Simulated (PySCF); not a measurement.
Shieldings and the share of exact exchange

Molecule: SMILES Cl/C=C/[SiH2][SiH2]Cl, C$_{2}$H$_{6}$Cl$_{2}$Si$_{2}$.

Atom-mapped SMILES (the numbers label the heavy atoms): `[Cl:1]/[CH:2]=[CH:3]/[SiH2:4][SiH2:5][Cl:6]`. Each H is labelled by its parent atom.

GIAO shieldings (ppm, equivalent atoms averaged) in PySCF on the PBE0-D3(BJ)/def2-SVP geometry, basis pcSseg-1, gas phase, non-relativistic:

```csv
functional,exact exchange (%),σ(Cl1),σ(Cl6),σ(Si5),σ(Si4)
BLYP,0,591.1,1034.9,343.5,398.7
BP86,0,601.8,1045.0,353.2,409.1
PBE,0,600.8,1046.7,355.1,411.1
B3LYP,20,629.7,1050.5,357.9,410.4
PBE0,25,648.1,1064.0,372.6,425.0
BHandHLYP,50,679.9,1068.5,379.4,427.6
HF,100,752.8,1091.6,417.3,458.1
```

Q: Fit each shielding as a line in the percentage of exact exchange.

A: σ(Cl1) = 600.1 + 1.56 x (rms 5.1 ppm); σ(Cl6) = 1043.5 + 0.50 x (rms 4.8 ppm); σ(Si5) = 350.1 + 0.66 x (rms 4.8 ppm); σ(Si4) = 405.8 + 0.51 x (rms 5.0 ppm). The functionals also differ in their semilocal parts, which the line can't hold; Hartree–Fock has no correlation at all.

Q: What does the line predict for mPW1PW91 (25 %), and what does the run give?

A: σ(Cl1): 639.1 predicted, 647.1 computed; σ(Cl6): 1056.0 predicted, 1061.9 computed; σ(Si5): 366.6 predicted, 370.4 computed; σ(Si4): 418.6 predicted, 422.7 computed ppm.

Cost: 8 timed runs behind this (inputs of 12 atoms) took 8.6 to 23 s of wall time each (median 18 s), on one thread of Arm Neoverse N1 or Arm Neoverse V2. For example: HF/pcSseg-1 NMR shielding, 8.6 s; PBE/pcSseg-1 NMR shielding, 18 s; mPW1PW91/pcSseg-1 NMR shielding, 23 s; PBE0/pcSseg-1 NMR shielding, 23 s. This isn't a like-for-like benchmark. The hosts were shared with other jobs.
